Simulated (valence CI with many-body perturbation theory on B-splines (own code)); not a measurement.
# Questions on Lr70+

Computed by relativistic CI+MBPT: five valence electrons over a frozen Dirac-Fock core [Ar] 3d10, radial functions for each j: 9 s, 9 p, 8 d, 6 f, 3 g, 1 h, with the one-electron correlation potential Σ1 (screened to all orders), the two-electron term Σ2, the three-electron term Σ3, Breit, model QED; selected single and double excitations, second order for the rest, scaled by the run's own slope (own B-spline code, finite nucleus).

The last digits are not significant, and no measured levels were compared; by estimate large intervals hold to a few tenths of a per cent, small ones and those within an open d or f shell to about a per cent. Among the levels kept, up to 690 cm⁻¹ of a level comes from second order outside the variational space, and about a tenth of that is noise between levels of different J, which matters for small intervals.

Levels are named by their leading jj configuration (3d3/2^4 stands for four electrons in 3d with j = 3/2), which in mixed levels can hold well under half, so a name can repeat and another be missing.

Rates and lifetimes use the calculated energies. Strong lines usually hold to 10 to 20 %, long lifetimes can be off by a factor of two.

Question: What is the ground level?

Answer: (4s^2 4p1/2^2 4p3/2) J=3/2, composition 49 % 4s²4p³ ²P° + 27 % 4s²4p³ ²D° + 23 % 4s²4p³ ⁴S°, g = 1.330.

Question: Where does the other parity begin?

Answer: At (4s^2 4p1/2^2 4d3/2) J=3/2, 2118.2 × 10³ cm⁻¹.

Question: Among levels below 8715.4 × 10³ cm⁻¹, which E1 lines absorb most strongly from the ground level?

Answer: to (4s^2 4p1/2 4p3/2 4d3/2) J=5/2 at 1.434 nm, f = 0.885; to (4s^2 4p1/2 4p3/2 4d3/2) J=3/2 at 1.428 nm, f = 0.859; to (4s 4p1/2^2 4p3/2^2) J=3/2 at 1.585 nm, f = 0.360.

Question: What are the static dipole polarisabilities of the lowest levels?

Answer: (4s^2 4p1/2^2 4p3/2) J=3/2 0.00513 (tensor 0.00021) bohr³, of which the core gives 0.000403.

Question: What is the ionisation energy?

Answer: 5252.1 eV; NIST lists 5250 ± 60 eV (theoretical).

The calculation behind this needed 70 s on one thread of Arm Neoverse V1. The host was shared, so the time is rough.
